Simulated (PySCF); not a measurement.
ThO2(H2O)4 at several levels of theory

Computed with PySCF 2.14.0 (density fitting, no spin-orbit coupling) at the geometry relaxed with B3LYP:

```xyz
15
ThO2(H2O)4 (singlet; a saddle point, relaxed within its symmetry)
Th    0.0000    0.0000    0.0000
O     0.0000    0.0000    1.9808
O     0.0000    0.0000   -1.9808
O     2.6638    0.0347    0.0000
H     3.1587   -0.2446    0.7828
H     3.1587   -0.2446   -0.7828
O    -0.0347    2.6638    0.0000
H     0.2446    3.1587    0.7828
H     0.2446    3.1587   -0.7828
O    -2.6638   -0.0347    0.0000
H    -3.1587    0.2446    0.7828
H    -3.1587    0.2446   -0.7828
O     0.0347   -2.6638    0.0000
H    -0.2446   -3.1587    0.7828
H    -0.2446   -3.1587   -0.7828
```

```
    level                                                     basis    state  HOMO (eV)  gap (eV)  charge on Th1 (e)  population of f-type functions on Th1 (core shells left out)  dipole about the centre of mass (D)  largest force component (eV/Å)
    B3LYP  Th Stuttgart RSC 1997 with ECP60, O def2-SVP, H def2-SVP  singlet      -3.58      2.66               0.14                                                          1.53                                 0.00                            0.01
    wB97X                                                  the same  singlet      -6.23      6.91               0.14                                                          1.51                                 0.00                            0.43
     TPSS                                                  the same  singlet      -2.43      1.37               0.08                                                          1.57                                 0.00                            0.38
   revPBE                                                  the same  singlet      -2.38      1.16               0.03                                                          1.60                                 0.00                            0.30
CAM-B3LYP                                                  the same  singlet      -5.21      5.02               0.11                                                          1.53                                 0.00                            0.31
```

Charges are Mulliken's, which hang on the basis. The relaxation used the grid (50, 194), these runs (75, 302) or, all-electron (x2c bases, spin-free X2C Hamiltonian), (99, 590).

(1) What does B3LYP with Th Stuttgart RSC 1997 with ECP60, O def2-TZVP, H def2-TZVP give here?

Answers

(1) state singlet, HOMO (eV) -3.63, gap (eV) 2.58, charge on Th1 (e) 1.19, population of f-type functions on Th1 (core shells left out) 1.25, dipole about the centre of mass (D) 0.00, largest force component (eV/Å) 0.36. Time: 49 s on 4 threads of Arm Neoverse V2 (shared host), from free ions and atoms.
